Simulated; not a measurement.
Reaction (isomerisation): `O=C(O)c1ccco1` → `CC1=CC(=O)OC1=O`

Calculated with an electronic-structure code (gas phase, PBE0-D4/def2-TZVP geometries, no zero-point term in ΔE). CCSD(T)/CBS is the MP2 limit (def2-TZVPP, def2-QZVPP) plus CCSD(T) − MP2 in def2-TZVPP, frozen cores. Functionals use def2-TZVPP. HSE06 is defined as in plane-wave codes. One conformer a species, not always the lowest.

```tsv
level	ΔE (kJ/mol)	difference from CCSD(T)/CBS
PBE-D4	-34.2	3.2
revPBE-D4	-40.0	-2.6
BLYP-D4	-38.7	-1.3
HSE06-D4	-34.9	2.5
r2SCAN	-36.6	0.8
PBE0	-34.8	2.6
HSE06	-34.7	2.7
RPA@PBE/def2-TZVPP	-46.5	-9.1
CCSD(T)/def2-SVP	-43.9	-6.5
SCS-MP2/def2-QZVPP	-38.4	-1.0
CCSD(T)/CBS	-37.4	0
```

Largest T1 diagnostic among the species: 0.016.

From BLYP to BHLYP (50 % exact exchange), in def2-TZVPP and without D4, ΔE moves by −3.7 kJ/mol. In def2-TZVPP, CCSD(T) changes the Hartree–Fock value by +23.7 kJ/mol (the triples alone add +3.5 kJ/mol) and MP2 changes it by +38.5 kJ/mol. At CCSD(T), def2-SVP lies −6.5 kJ/mol from the extrapolated value and def2-TZVPP −4.8 kJ/mol.

CCSD(T)/CBS has its own doubt, a few kJ/mol and more with outer-core shells, so smaller differences from it don't rank the levels.

Wall times of runs on species here (12 atoms): revPBE-D4/def2-TZVPP single point (2 runs), 2.7 to 7 s each; PBE0-D4/def2-TZVP vibrational analysis (2 runs), 1.7 to 2.1 min each. They ran on one NVIDIA H100 GPU, with 2 threads of AMD EPYC 7R13. The hosts and some GPUs were shared with other jobs. The program was a development build.
